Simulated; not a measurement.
Values are calculated unless marked as measured or tabulated.
Excited configurations of the fermium ion Fm50+: one electron is placed in a higher orbital outside [Kr] 4d10 4f3. The ground configuration is [Kr] 4d10 4f4. Level of theory: Dirac Kohn-Sham, PBEsol, spin-unpolarised, spherical densities, point nucleus; open shells are shared between the two j in proportion to 2j + 1 (a radial shooting solver on a logarithmic mesh with Libxc functionals). Excitation = E - E(ground); binding = E(ion) - E, where the ion is the core of charge +51; n* = 51/sqrt(2 binding) in atomic units. These energies are relativistic, and a one-electron ion of charge +51 with no core already has n* below n in this formula (Dirac formula, point nucleus, mean over j: 5s 4.939, 5p 4.963, 5d 4.983, 5f 4.991, 6p 5.961, 6d 5.981, 6f 5.989, 7s 6.936, 7p 6.960, 7d 6.980, 7f 6.988). The quantum defect is therefore taken as that value minus n*, so that it holds no relativistic shift of the bare ion. Eigenvalue and <r> are those of j = l + 1/2.

outer orbital	excitation (eV)	binding (eV)	n*	quantum defect	eigenvalue (eV)	<r> (bohr)
5s	492.81	2224.4	3.989	0.950	-2200.4	0.4733
5p	697.09	2020.1	4.185	0.778	-1939.9	0.5178
5d	909.03	1808.2	4.424	0.559	-1773.1	0.5286
5f	1084.7	1632.5	4.656	0.335	-1606.1	0.5230
6p	1407.8	1309.4	5.199	0.763	-1267.5	0.7993
6d	1519.9	1197.3	5.437	0.544	-1178.3	0.8225
6f	1612.9	1104.3	5.661	0.328	-1089.9	0.8296
7s	1734.5	982.66	6.001	0.935	-973.44	1.063
7p	1797.1	920.11	6.202	0.758	-894.08	1.138
7d	1864.0	853.22	6.440	0.539	-840.60	1.172
7f	1919.4	797.84	6.660	0.328	-788.07	1.191

The Delta-SCF ionisation energy is 2717.2 eV (NIST Atomic Spectra Database: 2680 eV, theoretical). Self-interaction in the functional shifts the binding energies and quantum defects, so they are the method's values and not measured ones. Spin polarisation and multiplet splitting are left out, so open shells lie too high by an amount that depends on their filling. Sharing an open shell by 2j + 1 raises it above the true ground level by a part of the spin-orbit splitting, which enters the differences from NIST.

Beside tabulated values, note that spin-unpolarised runs miss the spin-polarisation part of the exchange energy of open shells.

Time and hardware: 13 timed runs behind this needed 0.17 to 0.2 s of wall time each (median 0.18 s), on one thread (processor not recorded).
